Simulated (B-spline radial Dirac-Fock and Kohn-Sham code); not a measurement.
**Magnetic form factor of the 4d shell of Pa⁵⁰⁺**

System: the Pa⁵⁰⁺ ion in the configuration 1s2 2s2 2p6 3s2 3p6 3d10 4s2 4p6 4d5.

Method: Dirac-Fock orbitals of the configuration average with a finite nucleus. Computed with a B-spline atomic structure program. ⟨j_K⟩ is the integral of the 4d radial density with the spherical Bessel function j_K(4πsr), s = sin θ/λ.

```
s (Å⁻¹)    ⟨j0⟩    ⟨j2⟩    ⟨j4⟩
      0  1.0000  0.0000  0.0000
   0.05  0.9979  0.0008  0.0000
   0.06  0.9970  0.0012  0.0000
   0.08  0.9947  0.0021  0.0000
   0.09  0.9932  0.0027  0.0000
   0.12  0.9880  0.0048  0.0000
   0.15  0.9813  0.0074  0.0000
   0.19  0.9702  0.0118  0.0000
   0.24  0.9528  0.0187  0.0001
    0.3  0.9272  0.0287  0.0003
   0.38  0.8855  0.0448  0.0008
   0.47  0.8295  0.0658  0.0017
    0.6  0.7356  0.0998  0.0043
   0.75  0.6152  0.1403  0.0096
   0.94  0.4584  0.1865  0.0208
   1.19  0.2711  0.2265  0.0427
   1.49  0.1065  0.2335  0.0754
```

Radial moments of the shell: ⟨r²⟩ = 0.1134, ⟨r⁴⟩ = 0.01877, ⟨r⁶⟩ = 0.004068 in powers of bohr.
